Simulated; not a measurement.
One change: `[F][Al]([F])[O]CC(F)(F)F` becomes `C[O][SnH]([CH3])[O]CC(F)(F)F`.

PBE0-D4/def2-TZVP geometries, multiplicity 1. Each molecule was computed in one conformer, which needn't be the lowest.

Elements past krypton have def2 core potentials.

| property | `[F][Al]([F])[O]CC(F)(F)F` |
| --- | --- |
| HOMO energy (PBE0/def2-TZVPP) / eV | -9.02 |
| HOMO–LUMO gap (PBE/def2-TZVPP) / eV | 6.11 |
| LUMO energy (ωB97M-V/def2-TZVPP) / eV | 1.46 |
| HOMO–LUMO gap (PBE0/def2-TZVPP) / eV | 8.81 |
| size of the dipole moment (ωB97M-V/def2-TZVPP) / D | 3.66 |
| size of the dipole moment (B3LYP/def2-TZVPP) / D | 3.65 |

Task: What does the change do to each property? (An estimate is asked.)

Result: The calculation gave: 
| property | `C[O][SnH]([CH3])[O]CC(F)(F)F` | shift |
| --- | --- | --- |
| HOMO energy (PBE0/def2-TZVPP) / eV | -7.77 | 1.25 |
| HOMO–LUMO gap (PBE/def2-TZVPP) / eV | 5.00 | -1.11 |
| LUMO energy (ωB97M-V/def2-TZVPP) / eV | 1.43 | -0.03 |
| HOMO–LUMO gap (PBE0/def2-TZVPP) / eV | 7.54 | -1.27 |
| size of the dipole moment (ωB97M-V/def2-TZVPP) / D | 2.57 | -1.09 |
| size of the dipole moment (B3LYP/def2-TZVPP) / D | 2.58 | -1.07 |

Dipoles are sizes alone; their direction can turn.

B3LYP here is the variant with VWN-RPA as its local correlation; programs differ in this.

Positive LUMOs are unbound, so they and the gaps depend on the basis.

Wall times of runs on species here (11 to 19 atoms): PBE0-D4/def2-TZVPP single point (2 runs), 2.8 to 13 s each; wB97M-V/def2-TZVPP single point (2 runs), 5.5 to 12 s each; B97M-V/def2-TZVPP single point (2 runs), 3.6 to 14 s each; PBE0-D4/def2-TZVP relaxation (2 runs), 42 to 80 s each. They ran on one NVIDIA H100 GPU, with 2 to 6 threads of AMD EPYC 7R13 (where recorded). Some hosts and some GPUs were shared, and the program was a development build.
